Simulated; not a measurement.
Problem. Po, 84 electrons, occupied as [Hg] 6p4. All-electron calculation, Dirac Kohn-Sham, revPBE, spin-unpolarised, spherical densities, finite nucleus; open shells fill j = l - 1/2 first; Fermi nuclear charge, rms radius 5.5628 fm. Program: a radial shooting solver on a logarithmic mesh with Libxc functionals. Some entries of the table are withheld. Estimate them.

orbital,occ.,eigenvalue (hartree),r(max) (bohr),<r^2> (bohr^2)
1s1/2,2,-3419.020,0.009479,0.0003357
2s1/2,2,-616.5332,(1),0.005020
2p1/2,2,-592.9053,0.04041,(2)
2p3/2,4,-502.6500,0.04836,(3)
3s1/2,2,-149.5945,0.1561,0.03249
3p1/2,2,-138.8397,(4),0.02944
3p3/2,4,-118.5618,(5),0.03573
3d3/2,4,(6),0.1250,0.02715
3d5/2,6,(7),0.1293,0.02885
4s1/2,2,-34.76775,0.3501,0.1547
4p1/2,2,-30.05668,0.3472,0.1562
4p3/2,4,-25.02679,0.3793,0.1866
4d3/2,4,(8),0.3697,0.1921
4d5/2,6,(9),0.3793,0.2024
4f5/2,6,-6.43636,0.3326,(10)
5s1/2,2,-6.26460,0.7545,0.7356
4f7/2,8,-6.21671,0.3370,(11)
5p1/2,2,-4.60549,0.7872,0.8323
5p3/2,4,-3.61002,0.8624,1.011
5d3/2,4,-1.26965,0.9820,1.534
5d5/2,6,-1.14348,1.011,1.646
6s1/2,2,-0.60140,1.795,4.834
6p1/2,2,-0.25955,2.107,7.551
6p3/2,2,-0.17251,2.408,10.33

Solution. 
(1) 2s1/2 r(max) (bohr): 0.05548
(2) 2p1/2 <r^2> (bohr^2): 0.003517
(3) 2p3/2 <r^2> (bohr^2): 0.004695
(4) 3p1/2 r(max) (bohr): 0.1453
(5) 3p3/2 r(max) (bohr): 0.1612
(6) 3d3/2 eigenvalue (hartree): -100.8972
(7) 3d5/2 eigenvalue (hartree): -96.61455
(8) 4d3/2 eigenvalue (hartree): -17.35346
(9) 4d5/2 eigenvalue (hartree): -16.41470
(10) 4f5/2 <r^2> (bohr^2): 0.2162
(11) 4f7/2 <r^2> (bohr^2): 0.2222

Run time: the run behind this took 0.19 s of wall time on one thread (processor not recorded).
